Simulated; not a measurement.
## Ligand exchange: CBr2Cl2 + GaH2F → CBrCl2F + GaH2Br

Species: CBr2Cl2 (dibromodichloromethane) `ClC(Cl)(Br)Br`, singlet; GaH2F `[F][GaH2]`, singlet; CBrCl2F `FC(Cl)(Cl)Br`, singlet; GaH2Br `[GaH2][Br]`, singlet. The partners trade Br for F: C–Br and Ga–F bonds give way to C–F and Ga–Br.

Shapes, held fixed at every level: PBE0-D4/def2-TZVP. Programs: an electronic-structure code. The zero-point and thermal change to 298 K, harmonic and unscaled (PBE0-D4/def2-TZVP), is +2.4 kJ/mol.

```json
{"level": "SPW92/def2-TZVPP", "kind": "LDA", "ΔH(298 K) (kJ/mol)": "-62.0", "less CCSD(T)/def2-TZVPP": "-14.6"}
{"level": "PBE-D4/def2-TZVPP", "kind": "GGA", "ΔH(298 K) (kJ/mol)": "-52.4", "less CCSD(T)/def2-TZVPP": "-5.0"}
{"level": "r2SCAN-D4/def2-TZVPP", "kind": "meta-GGA", "ΔH(298 K) (kJ/mol)": "-61.5", "less CCSD(T)/def2-TZVPP": "-14.1"}
{"level": "MP2/def2-TZVPP", "kind": "perturbation theory", "ΔH(298 K) (kJ/mol)": "-32.5", "less CCSD(T)/def2-TZVPP": "+14.9"}
{"level": "CCSD(T)/def2-SVP", "kind": "coupled cluster or CI", "ΔH(298 K) (kJ/mol)": "-61.3", "less CCSD(T)/def2-TZVPP": "-13.9"}
{"level": "CCSD/def2-SVP", "kind": "coupled cluster or CI", "ΔH(298 K) (kJ/mol)": "-64.0", "less CCSD(T)/def2-TZVPP": "-16.6"}
{"level": "CCSD(T)/def2-TZVPP", "kind": "coupled cluster or CI", "ΔH(298 K) (kJ/mol)": "-47.4", "less CCSD(T)/def2-TZVPP": "0.0"}
```

The highest level, CCSD(T)/def2-TZVPP, gives ΔH(298 K) = -47.4 kJ/mol; the levels span -64.0 to -32.5. The column of differences is taken from that level and isn't an error. No measured value is set beside it here. Relativity is left out for Br, Ga unless named. Correlated rows may include outer-core shells of Br, Ga, which these sets cover unevenly.

Time and hardware: 24 timed runs behind this (inputs of 4 to 5 atoms) took 0.4 to 65 s of wall time each (median 2.2 s), on 2 to 4 threads (processor not recorded). Among them: PBE-D4/def2-TZVPP single point (4 runs), 0.7 to 2 s each; CCSD(T)/def2-SVP single point (4 runs), 1.4 to 3.9 s each; CCSD(T)/def2-TZVPP single point (4 runs), 6.5 to 41 s each; PBE0-D4/def2-TZVP vibrational analysis (4 runs), 27 to 65 s each. The times give a sense of scale, and aren't a controlled comparison. The program was a development build.
